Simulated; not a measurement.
A geometry optimisation was started from the structure below. PbH3, start shape: trigonal planar.

```xyz
4

Pb     0.0000     0.0000     0.0000
H      1.8005     0.0000     0.0000
H     -0.9003     1.5593     0.0000
H     -0.9003    -1.5593     0.0000
```
Charge 0, spin multiplicity 2.

Problem. Does this structure survive relaxation with Hartree-Fock/def2-TZVP with def2 ECPs, unrestricted, and what comes out?

Solution. After 5 energy evaluations the energy has fallen by 3.43 kcal/mol and the intended bonds are there, in a shape that is trigonal planar. The end point (D3h): first-order saddle, 881i cm⁻¹. The lowest imaginary mode moves mainly H2, H3, H4. The symmetry of the start probably held the run here.
Displaced along the imaginary mode, the structure relaxes by a further 10.6 kcal/mol and now the bonds are those of the previous point, in a shape that is pyramidal, angles summing to 328° (now against before: H–Pb 1.76 against 1.72 Å; sorted bond angles differing by up to 11°). The end point (C3v): minimum.

Final distances Pb1–H2 1.765 Å, Pb1–H3 1.765 Å, Pb1–H4 1.765 Å; angles at Pb1 109, 109, 109°.

At the end point <S²> = 0.76. Spin–orbit coupling is left out, which matters for heavy atoms. Bonds are judged by distance (1.2 times the sum of covalent radii, 1.32 for bridging hydrogen, 1.5 where pieces are held stiffly; atoms across a flat four-ring of two O, N, S or halogen bridges, and doubly bridged s-block atoms, are not joined).
